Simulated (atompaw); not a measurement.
americium: PAW (atompaw) pseudisation with PBEsol, scalar-relativistic reference atom.

The input file (atompaw 4.2.0.5):

```
Am 95
GGA-PBESOL scalarrelativistic loggrid 2001 logderivrange -6 5 276
7 7 6 5 0 0
7 0 1
7 1 1
6 2 0
5 3 7
0 0 0
c
c
c
c
c
v
v
c
c
c
c
v
v
c
c
c
v
c
c
2
3.00 2.45 2.05 2.70
n
n
y
0.3
n
custom polynom vanderbiltortho sinc
bessel
1.60
2.15
2.80
3.00
3.00
3.00
PWSCFOUT
UPFDX 0.0125d0 UPFXMIN -7.d0 UPFZMESH 95.d0
END
```

Command:

```bash
atompaw < Am.input > Am.log
```

Resulting log (summary file):

```
Completed calculations for Am (AE)

 Exchange-correlation type: GGA, Perdew-Burke-Ernzerhof modified (PBEsol)

 Radial integration grid is logarithmic
 r0 =   7.3182042E-05 h =   6.9522940E-03   n =      2001 rmax =   8.0000000E+01

 Scalar relativistic calculation

 AEatom converged in  37 iterations
   nz     =  95.00
   delta  =       1.202286197156E-14

 All Electron Orbital energies:
  n  l      occupancy      energy
  1  0      2.0000000E+00 -9.2331178E+03
  2  0      2.0000000E+00 -1.7478335E+03
  3  0      2.0000000E+00 -4.4585166E+02
  4  0      2.0000000E+00 -1.1572939E+02
  5  0      2.0000000E+00 -2.6072754E+01
  6  0      2.0000000E+00 -3.8617700E+00
  7  0      1.0000000E+00 -3.5888314E-01
  2  1      6.0000000E+00 -1.4337298E+03
  3  1      6.0000000E+00 -3.5941303E+02
  4  1      6.0000000E+00 -8.7555085E+01
  5  1      6.0000000E+00 -1.7217476E+01
  6  1      6.0000000E+00 -1.8035461E+00
  7  1      1.0000000E+00 -1.2281024E-01
  3  2      1.0000000E+01 -2.8848992E+02
  4  2      1.0000000E+01 -6.0610368E+01
  5  2      1.0000000E+01 -8.2831028E+00
  6  2      0.0000000E+00 -1.7412178E-01
  4  3      1.4000000E+01 -3.2507995E+01
  5  3      7.0000000E+00 -3.0513678E-01

 Total energy
   Total                    :   -60766.09834124366171

 ---
 Completed calculations for Am (SC)

 Exchange-correlation type: GGA, Perdew-Burke-Ernzerhof modified (PBEsol)

 Radial integration grid is logarithmic
 r0 =   7.3182042E-05 h =   6.9522940E-03   n =      2001 rmax =   8.0000000E+01

 Scalar relativistic calculation

 SCatom converged in   4 iterations
   nz     =  95.00
   delta  =       1.017801899142E-14

 Valence Electron Orbital energies:
  n  l      occupancy      energy
   6  0      2.0000000E+00 -3.8617700E+00
   7  0      1.0000000E+00 -3.5888314E-01
   6  1      6.0000000E+00 -1.8035461E+00
   7  1      1.0000000E+00 -1.2281024E-01
   6  2      0.0000000E+00 -1.7412178E-01

 Total energy
   Total                    :   -60766.09834119321749
   Valence                  :    -1033.36311322413485

 PAW parameters:
       lmax =            2
         rc =    3.0057298732637454
        irc =         1529
   rc_shape =    2.4568952502980794
    rc_vloc =    2.0506009846433511
    rc_core =    2.7080622393161145
   Vloc: truncated form - Vps(r)=A.sin(qr)/r for r<rc
   Projector type: polynomial pseudization + Vanderbilt ortho.
   Sinc^2 compensation charge shape zeroed at   2.4569E+00

 Number of basis functions     6
 No.   n  nodes  l      Energy         Cp coeff         Occ
  1    6    5    0   -0.3861770E+01 -0.1715338E+01  0.2000000E+01
  2    7    6    0   -0.3588831E+00  0.5005173E+01  0.1000000E+01
  3    6    4    1   -0.1803546E+01  0.1080135E+02  0.6000000E+01
  4    7    5    1   -0.1228102E+00 -0.3886420E+03  0.1000000E+01
  5    6    3    2   -0.1741218E+00  0.1811081E+03  0.0000000E+00
  6  999    4    2    0.3000000E+00  0.1145828E+02  0.0000000E+00

 Eigenvalues of overlap operator (in the basis of projectors):
    1        1.95769436E-01
    2        3.03669832E-01
    3        1.33835294E+00
    4        2.58307146E+01
    5        7.10519211E+02
    6        6.16756603E+04

 Orbital leakage outside PAW augmentation regions
   orb  is_core?  %out_of_sphere
   1 0    T           0.00
   2 0    T           0.00
   3 0    T           0.00
   4 0    T           0.00
   5 0    T           0.00
   6 0    F           0.31
   7 0    F          75.03
   2 1    T           0.00
   3 1    T          -0.00
   4 1    T          -0.00
   5 1    T           0.00
   6 1    F           3.38
   7 1    F          95.25
   3 2    T           0.00
   4 2    T           0.00
   5 2    T           0.00
   6 2    F          51.52
   4 3    T           0.00
   5 3    T           3.17

 Summary of PAW energies
   Total valence energy     :  -1033.36311028854107
   Smooth energy            :     17.86696797962968
   One center               :  -1051.23007826817070
   Smooth kinetic           :     13.28451854802321
   Vloc energy              :      3.64709015704735
   Smooth exch-corr         :     -9.26767968372301
   One-center xc            :   -977.21599279014993
```

The run took about 15 s on one core of a shared server CPU.
